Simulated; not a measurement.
Effect of the nuclear size on the seaborgium ion Sg2+, [Rn] 5f14 6d3 7s1. Method: Dirac Kohn-Sham, BLYP, spin-unpolarised, spherical densities, finite nucleus; open shells are shared between the two j in proportion to 2j + 1; Fermi nuclear charge, rms radius 5.97 fm; computed with a radial shooting solver on a logarithmic mesh with Libxc functionals. The rms radius is varied about that value; shifts are against it.

| rms radius (fm) | total energy shift (eV) | density at nucleus (e/bohr^3) | 1s1/2 shift (meV) | 2s1/2 shift (meV) | 6s1/2 shift (meV) | 6p1/2 shift (meV) | 7s1/2 shift (meV) | 6d5/2 shift (meV) | 7p1/2 (empty) shift (meV) |
|---|---|---|---|---|---|---|---|---|---|
| 5.0835 | -405 | 2.335e+07 | -149000 | -29500 | -122 | -10.5 | -15.9 | 3.77 | -0.354 |
| 5.716 | -116 | 2.125e+07 | -42700 | -8450 | -35.1 | -3.02 | -4.55 | 1.08 | -0.103 |
| 5.9666 | 0 | 2.053e+07 | 0.000 | 0.000 | 0.000 | 0.000 | 0.000 | 0.000 | 0.000 |
| 6.3365 | 174 | 1.956e+07 | 63700 | 12600 | 52.3 | 4.53 | 6.78 | -1.61 | 0.156 |
| 7.142 | 559 | 1.776e+07 | 205000 | 40500 | 168 | 14.6 | 21.8 | -5.20 | 0.511 |

Slopes of the eigenvalues against <r^2> in GHz/fm^2, as finite differences over the two radii next to the reference (eigenvalue slopes, not the field-shift constants of lines): 1s1/2 3440000, 2s1/2 681000, 6s1/2 2830, 6p1/2 244, 7s1/2 366, 6d5/2 -87.2, 7p1/2 (empty) 8.38.

Run times: 5 timed runs behind this needed 0.3 to 0.31 s of wall time each (median 0.3 s), on one thread (processor not recorded).
